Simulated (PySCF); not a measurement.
Compound: C4H9ClSi.
SMILES with atom numbers: `[SiH3:1][C@H:2]1[CH2:3][C@H:4]([Cl:5])[CH2:6]1` (hydrogens: H7, H8, H9 on Si1; H10 on C2; H11, H12 on C3; H13 on C4; H14, H15 on C6)

A PySCF run (density fitting, gas phase, GFN2-xTB geometry) gave HOMO -8.10 eV, LUMO 0.21 eV, dipole 1.82 D and E = -906.707 Eh.

Question: Which of these levels was it?
A. PBE0/def2-SVPD
B. revPBE/def2-SVPD
C. PBE0/pcSseg-1
D. BHandHLYP/6-311G**

Answer: A. It is PBE0/def2-SVPD. All candidates on this geometry:

| level and settings | kind | basis functions | SCF cycles | E (Eh) | HOMO (eV) | LUMO (eV) | dipole (D) |
| --- | --- | --- | --- | --- | --- | --- | --- |
| revPBE/def2-SVPD, grid level 4, start guess vsap | GGA | 203 | 16 | -906.9743 | -6.75 | -0.54 | 1.74 |
| PBE0/def2-SVPD | global hybrid | 203 | 12 | -906.7073 | -8.10 | 0.21 | 1.82 |
| PBE0/pcSseg-1 | global hybrid | 161 | 12 | -906.9851 | -8.08 | 0.49 | 1.76 |
| BHandHLYP/6-311G**, grid level 3, energy threshold 1e-06 Eh | global hybrid | 178 | 7 | -907.4535 | -9.28 | 1.24 | 2.01 |

The nearest other candidate, by the summed differences of HOMO and LUMO, is PBE0/pcSseg-1: its HOMO differs by +0.02 eV and its LUMO by +0.28 eV. Cycle counts include a coarse-grid stage where the run had one. All basis functions are spherical, in the Pople sets too.

Wall time of the runs with 15 atoms in the input: PBE0/pcSseg-1 NMR shielding, 24 s; TDDFT PBE0/def2-SVPD, 32 s; BHandHLYP/6-311G** indirect spin-spin coupling, 36 s; revPBE/def2-SVPD NMR shielding, 79 s. They ran on one thread of Arm Neoverse V1. Each time covers all that its run computed. The hosts were shared with other jobs.
